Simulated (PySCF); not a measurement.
H$_{2}$N, charge -1, singlet, at a GFN2-xTB geometry (a state made from the parent by changing its charge) (in this run its highest filled SCF level lies above zero, so its values depend strongly on the basis, on diffuse functions most of all). Base run: WB97X/def2-SVP, TDA run with PySCF.

The PySCF input:
```python
from pyscf import gto, scf, dft, tdscf

mol = gto.Mole()
mol.atom = '''
    N     0.006236    0.145076    0.032800
    H    -0.832283   -0.470860   -0.123957
    H     0.788633   -0.544671   -0.105644
'''
mol.basis = 'def2-svp'
mol.charge = -1
mol.spin = 0
mol.verbose = 4
mol.build()

mf = dft.RKS(mol)
mf.xc = 'wb97x'
mf.kernel()
td = mf.TDA()
td.nstates = 5
td.kernel()
td.analyze()
```

Variants of this job, named by their change:

| change | first excitation (eV) | oscillator strength of the first | second (eV) |
|---|---|---|---|
| base | 3.62 | 0.008 | 5.53 |
| functional = b3lyp | 3.22 | 0.008 | 5.05 |
| states = triplets | 3.13 | - | 5.14 |
| conv_tol = 1e-3 | 3.62 | 0.008 | 5.53 |
| functional = hf | 4.29 | 0.010 | 6.00 |
| functional = blyp | 2.88 | 0.007 | 4.73 |
| basis = aug-cc-pVDZ | 1.86 | 0.058 | 2.67 |
| basis = 6-31+G* | 3.72 | 0.165 | 5.09 |
| guess vectors = 13 for 5 states | 3.62 | 0.008 | 5.53 |
| nstates = 2 | 3.62 | 0.008 | 5.53 |
| functional = bhandhlyp | 3.64 | 0.009 | 5.43 |

An iterative solver can miss low states, so a row lists the states that it found.
